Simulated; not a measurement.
Polarisability of the polonium ion Po6+, [Xe] 4f14 5d10, at imaginary frequency. Method: scalar-relativistic Kohn-Sham, LDA (Slater exchange, VWN5 correlation), spin-unpolarised, spherical densities, finite nucleus; Fermi nuclear charge, rms radius 5.5628 fm; computed with a radial shooting solver on a logarithmic mesh with Libxc functionals. Response by self-consistent Sternheimer equations with the Hartree and adiabatic LDA kernel, the relativistic mass of each level held fixed and spin-orbit coupling left out.

w (hartree),alpha1(iw) (bohr^3),alpha2(iw) (bohr^5)
0.00266,2.282,4.688
0.0143,2.282,4.688
0.0360,2.281,4.685
0.0697,2.280,4.674
0.118,2.276,4.649
0.186,2.266,4.592
0.280,2.247,4.480
0.413,2.208,4.277
0.605,2.132,3.944
0.892,1.986,3.471
1.35,1.728,2.887
2.12,1.319,2.213
3.59,0.8009,1.435
6.94,0.3417,0.6444
17.5,0.08905,0.1421

Static values: alpha1 = 2.282 bohr^3 (0.3381 angstrom^3; uncoupled 3.551), alpha2 = 4.688 bohr^5, alpha3 = 11.73 bohr^7.

The calculation behind this took 0.61 s on one thread (processor not recorded).
